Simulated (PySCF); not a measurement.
Ga(H)2(Me)(PH3) (CH8GaP), SMILES P.[CH3][GaH2] (of its parts, which are bonded in the computed structure), neutral, multiplicity 1.

The structure is a stationary point at PBE-D3(BJ)/def2-SVP. The structure was generated by enumeration; whether it is a known compound was not checked.

The numbers are results of PySCF with PBE-D3(BJ)/def2-SVP, not measurements.

Frequencies are harmonic and unscaled.

| mode | ν (cm⁻¹) | IR (km/mol) | moving atoms (share of kinetic energy) |
|---|---|---|---|
| 1 | 79 | 0.6 | C 40 %, H 36 %, Ga 12 %, P 11 % |
| 2 | 90 | 0.0 | H 94 % |
| 3 | 105 | 0.0 | H 99 % |
| 4 | 180 | 5.5 | P 60 %, Ga 32 % |
| 5 | 198 | 0.0 | H 96 % |
| 6 | 302 | 7.3 | H 82 %, P 14 % |
| 7 | 385 | 21.8 | H 95 % |
| 8 | 504 | 1.6 | H 92 % |
| 9 | 536 | 31.0 | C 64 %, H 19 %, Ga 18 % |
| 10 | 571 | 107.8 | H 94 % |
| 11 | 700 | 189.0 | H 87 %, C 10 % |
| 12 | 726 | 92.8 | H 93 % |
| 13 | 746 | 51.0 | H 80 %, C 18 % |
| 14 | 959 | 73.1 | H 92 % |
| 15 | 1075 | 5.8 | H 98 % |
| 16 | 1077 | 8.9 | H 98 % |
| 17 | 1165 | 2.4 | H 81 %, C 19 % |
| 18 | 1386 | 0.8 | H 95 % |
| 19 | 1387 | 1.3 | H 95 % |
| 20 | 1850 | 246.4 | H 98 % |
| 21 | 1856 | 125.4 | H 99 % |
| 22 | 2366 | 42.9 | H 98 % |
| 23 | 2393 | 22.2 | H 97 % |
| 24 | 2399 | 21.0 | H 97 % |
| 25 | 2970 | 11.1 | H 97 % |
| 26 | 3064 | 7.3 | H 91 %, C 9 % |
| 27 | 3079 | 10.6 | H 91 %, C 9 % |
